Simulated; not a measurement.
Z-matrix (Å, degrees):
```
C
Ga 1 1.967
H 1 1.091 2 110.8
H 1 1.090 2 111.6 3 -121.7
H 1 1.094 2 109.2 3 118.8
Si 2 2.364 1 119.6 3 131.6
S 2 2.844 1 108.8 3 78.2
H 2 1.572 1 124.2 3 -39.0
H 6 1.487 2 120.1 1 6.7
H 6 1.488 2 128.5 1 166.4
H 7 1.344 2 83.2 1 -146.2
```

Total charge 0; spin multiplicity 1.

(1) List the r2SCAN/def2-TZVPP orbital energies in eV. (Best estimate.)

Results:

(1) The program gave: Occupied: -10121.86, -2409.51, -1791.35, -1244.08, -1100.51, -1100.42, -1100.40, -272.60, -213.93, -158.00, -157.91, -157.83, -147.62, -141.78, -100.57, -100.32, -100.24, -96.71, -96.61, -96.58, -20.20, -20.12, -20.04, -19.98, -19.93, -19.23, -17.52, -13.53, -10.87, -10.77, -10.00, -9.96, -8.93, -8.57, -7.40, -7.16, -5.94. Lowest empty: -1.42, -0.57, -0.43, -0.07, 0.29, 1.36, 1.41, 2.57.
